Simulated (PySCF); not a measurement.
Cost against size for one kind of job: PBE0-D3(BJ)/def2-SVP geometry optimisation, gas phase in PySCF; work: geometry optimisation from a GFN2-xTB start shaken at random. Hardware: one thread, Arm Neoverse V2 (aarch64), on a shared host. Other jobs ran on the host; a repeat could differ by tens of per cent or more. Peak memory is the resident size of the whole Python process, interpreter and libraries included.

```tsv
species (SMILES)	atoms	electrons	basis functions	SCF cycles	gradient evaluations	wall time	peak memory
CC#[N+][BH2-]N	12	38	105	99	14	39 s	0.42 GiB
[BH3-][N+]#CCC#N	11	42	109	51	7	22 s	0.43 GiB
NB(N)NC=O	12	46	114	78	11	?	?
CN[SiH2][AsH2]	12	68	118	177	27	2.3 min	0.56 GiB
O[SiH2]CC(F)(F)F	12	66	127	39	6	35 s	0.50 GiB
FC(F)(F)CO[SiH3]	12	66	127	39	6	32 s	0.52 GiB
O=[C](O)[GeH2][CH2]Cl	11	82	131	42	6	?	?
[SiH3][GeH2][GeH2][SH]	12	102	140	61	10	1.9 min	0.61 GiB
CO[C@@H]1C=CC[SiH2]1	17	62	152	40	6	56 s	0.62 GiB
C=C/C=C/CO[SiH3]	17	62	152	62	9	73 s	0.58 GiB
C=C[C@@H]1CO[SiH2]C1	17	62	152	62	9	84 s	0.62 GiB
CO/C=C\[C@@H]1C[SiH2]1	17	62	152	81	12	?	?
C1CC[O+]([GaH2-][CH]2CC2)C1	24	96	219	40	6	2.8 min	1.1 GiB
```

Estimate the withheld figures.

`NB(N)NC=O`: 41 s, 0.47 GiB; `O=[C](O)[GeH2][CH2]Cl`: 39 s, 0.55 GiB; `CO/C=C\[C@@H]1C[SiH2]1`: 92 s, 0.67 GiB.

With all rows, how does the wall time grow with the number of basis functions N?

A straight line through log(time) against log(N) has slope 2.2 between N = 105 and 219, and the rows scatter about it by a factor of about 1.6 (standard error of the fit). This is a fit to these rows, whose iteration counts differ, not the method's formal scaling.

Which species took longest, and how many times the shortest run?

`C1CC[O+]([GaH2-][CH]2CC2)C1`, at 2.8 min: about 7.6 times the shortest (22 s).
